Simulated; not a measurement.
Breaking the Ga1–I4 bond in GaH2I (SMILES [GaH2][I]) (multiplicity 1 held, fragments rigid). Energies count from the point at 2.512 Å.
Geometry at that point (charge 0, multiplicity 1):
```xyz
4

Ga    -0.82102    -1.27597     0.21510
H     -0.27059    -2.26515     1.28726
H     -2.09923    -1.41786    -0.66637
I      0.52493     0.81581    -0.13753
```

Restricted levels (R-, RO-) in cc, def2 and unpolarised 6-31G sets keep to the state of the molecule at rest. Unrestricted levels (U-) break spin symmetry where that is lower. Levels need not reach the same state.

Correlated levels freeze the cores. Filled d and f shells under p-block atoms count as core.

The values were computed with an electronic-structure code (Gaussian orbitals). Values without a source in brackets are computed. In def2 rows elements past Kr take small-core potentials, without spin–orbit coupling.

Problem. One of these levels gives 63.27 kcal/mol for the energy at R = 8.039 Å. Which?
A. R-CCSD(T)/def2-SVP
B. U-SCS-MP2/def2-SVP
C. U-HF/def2-SVP
D. R-CCSD/def2-SVP

Solution. C, U-HF/def2-SVP. The others give 79.89 (U-SCS-MP2/def2-SVP), 94.14 (R-CCSD/def2-SVP), 24.59 (R-CCSD(T)/def2-SVP). The last two are failures of coupled cluster on a closed-shell reference at this distance, not the bond's true energy: R-CCSD ends too high, and the triples correction overshoots so that R-CCSD(T) turns over and ends far too low.

Doubts at one or more of the structures used: a spin-contaminated determinant (U-HF/def2-SVP, U-SCS-MP2/def2-SVP); other coupled-cluster roots lie near (R-CCSD/def2-SVP, R-CCSD(T)/def2-SVP); T1 above 0.05 (R-CCSD/def2-SVP, R-CCSD(T)/def2-SVP); a restricted determinant that unrestricted orbitals would lower (R-CCSD/def2-SVP, R-CCSD(T)/def2-SVP).

The program is a first-principles code.
